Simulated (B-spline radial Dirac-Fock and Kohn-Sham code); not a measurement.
## Electron momentum distribution of At⁶⁸⁺: Compton profiles

System: At⁶⁸⁺, configuration [Ne] 3s2 3p5.

Method: the impulse approximation on Dirac-Fock densities. Computed with a radial B-spline solver. pz is in atomic units of momentum; subshell profiles are per electron, for a selection of subshells; open shells are spread over both j values by their weights.

```tsv
pz	J total	J 2p1/2	J 2p3/2	J 3p1/2	J 3p3/2
4	0.4358	0.0143	0.0164	0.0344	0.0368
5	0.4167	0.0143	0.0164	0.0337	0.0358
7	0.3699	0.0142	0.0163	0.0311	0.0323
10	0.2913	0.0140	0.0159	0.0240	0.0234
15	0.1857	0.0132	0.0146	0.0108	0.00894
20	0.1285	0.0116	0.0123	0.00360	0.00294
30	0.07333	0.00764	0.00708	0.00157	0.00196
40	0.04187	0.00432	0.00345	0.00132	0.00133
60	0.01530	0.00123	0.000731	0.000444	0.000305
100	0.003547	0.000137	4.92e-05	4.74e-05	1.89e-05
```

Task: What is the peak value J(0), and which subshell contributes most to it?

Result: J(0) = 0.4717. The 3p3/2 subshell gives the largest part, 27 %.

Mean momentum ⟨p⟩ by subshell (a.u.): 1s1/2 96.3, 2s1/2 34.8, 2p1/2 45.2, 2p3/2 38.1, 3s1/2 19.0, 3p1/2 22.4, 3p3/2 20.4.
